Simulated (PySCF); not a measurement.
The aim was a calculation of C2H5 (SMILES [CH2-]C), charge -1, singlet, geometry from GFN2-xTB with MP2/def2-SV(P) (PySCF).

PySCF was given this input:
```python
from pyscf import gto, scf, mp

mol = gto.Mole()
mol.atom = '''
C 
C  1 1.526193
H  1 1.139026 2 106.080847
H  1 1.139026 3 102.607665 2 -111.092392
H  2 1.133778 1 118.732371 4 54.316768
H  2 1.102399 5 105.010768 1 -123.926728
H  2 1.102399 6 106.535383 5 111.058971
'''
mol.basis = 'def2-sv(p)'
mol.charge = -1
mol.spin = 0
mol.verbose = 4
mol.build()

mf = scf.RHF(mol)
mf.max_cycle = 2
mf.kernel()

pt = mp.MP2(mf)
pt.kernel()
print('E(MP2) = %.10f' % pt.e_tot)
```

The log (banner, timings and long lists left out):

```
[INPUT]  7 H      1.910054307089   0.079940169231  -1.030312390231 AA    3.609479523445   0.151065026197  -1.947008240283 Bohr   0.0

nuclear repulsion = 36.2577287619732
number of shells = 22
number of NR pGTOs = 68
number of NR cGTOs = 38
basis = def2-sv(p)
ecp = {}

******** <class 'pyscf.scf.hf.RHF'> ********
method = RHF
initial guess = minao
damping factor = 0
level_shift factor = 0
DIIS = <class 'pyscf.scf.diis.CDIIS'>
diis_start_cycle = 1
diis_space = 8
diis_damp = 0
SCF conv_tol = 1e-09
SCF conv_tol_grad = None
SCF max_cycles = 2
direct_scf = True
direct_scf_tol = 1e-13
Set gradient conv threshold to 3.16228e-05
Initial guess from minao.
init E= -78.3601192266103
  HOMO = -0.154110869823772  LUMO = 0.131539246074309  gap/eV = 7.77294
cycle= 1 E= -78.4004773551234  delta_E= -0.0404  |g|= 0.361  |ddm|= 2.28
  HOMO = 0.0650836699204524  LUMO = 0.376002602999248  gap/eV = 8.46054
cycle= 2 E= -78.4366307332537  delta_E= -0.0362  |g|= 0.161  |ddm|= 0.799
SCF not converged.
SCF energy = -78.4366307332537

******** <class 'pyscf.mp.mp2.RMP2'> ********
nocc = 9, nmo = 38
Init E(MP2) = -0.263167435138657
cycle = 1  E_corr(MP2) = -0.266546622139921  dE = -0.003379187  norm(t2) = 0.00813177
cycle = 2  E_corr(MP2) = -0.266750568837357  dE = -0.000203946697  norm(t2) = 0.000437006
cycle = 3  E_corr(MP2) = -0.266758309337337  dE = -7.74049998e-06  norm(t2) = 2.89723e-05
cycle = 4  E_corr(MP2) = -0.266758407172436  dE = -9.78350984e-08  norm(t2) = 1.08121e-06
E(RMP2) = -78.7033891404262  E_corr = -0.266758407172436
E(SCS-RMP2) = -78.7040475503593  E_corr = -0.267416817105549
E_corr(same-spin) = -0.0607999286554314
E_corr(oppo-spin) = -0.205958478517004
E(MP2) = -78.7033891404
```

Task: What went wrong, and how is it mended?

Result: The correlated step ran on an unconverged SCF. The run doesn't converge: `SCF not converged.`. Mend: converge the SCF first.
```diff
 mf = scf.RHF(mol)
-mf.max_cycle = 2
 mf.kernel()
```
The mended run converges to -78.71280 Eh.
